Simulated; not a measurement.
Polarisabilities and homonuclear dispersion coefficients (atomic units). All-electron calculation, scalar-relativistic Kohn-Sham, PBE, spin-polarised, spherical densities, finite nucleus; open shells are filled with parallel spins first (spin-orbit coupling, left out, can overturn this in heavy ions); Fermi nuclear charge, rms radius of each element as measured or else 0.836 A^(1/3) + 0.57 fm. Program: a radial shooting solver on a logarithmic mesh with Libxc functionals. Response by self-consistent Sternheimer equations with the Hartree and adiabatic LDA kernel, the relativistic mass of each level held fixed and spin-orbit coupling left out. For heavy and open-shell atoms this level of theory can miss by tens of per cent. "Uncoupled" leaves out the induced potential. Quadrupole and octupole values are given only where no p, d or f shell is open.

species      configuration  alpha1 (bohr^3)  alpha1, uncoupled  alpha2 (bohr^5)  alpha3 (bohr^7)      C6     C8  recommended alpha1
Fe+           [Ar] 3d6 4s1            24.23              34.48                -                -   120.6      -                   -
Sg2+     [Rn] 5f14 6d3 7s1            21.38              35.01                -                -   180.1      -                   -
Rh            [Kr] 4d8 5s1            54.51              90.10                -                -   482.4      -           66 +/- 10
Li                [He] 2s1            137.7              158.4             1652            45600    1076  83740  164.113 +/- 0.0005
Sm            [Xe] 4f6 6s2            185.5              356.3                -                -    3008      -          192 +/- 20
F3+           [He] 2s2 2p2           0.9159              1.320                -                -  0.8286      -                   -
I        [Kr] 4d10 5s2 5p5            34.51              55.70                -                -   375.0      -        32.9 +/- 1.3
B+                [He] 2s2            10.53              19.56            29.19            180.8   28.39  531.4                   -

Recommended values: Schwerdtfeger and Nagle, table of static dipole polarisabilities (2023 update), measured or computed.

Run times: 8 timed runs behind this took 0.18 to 2.8 s of wall time each (median 1.2 s), on one thread (processor not recorded).
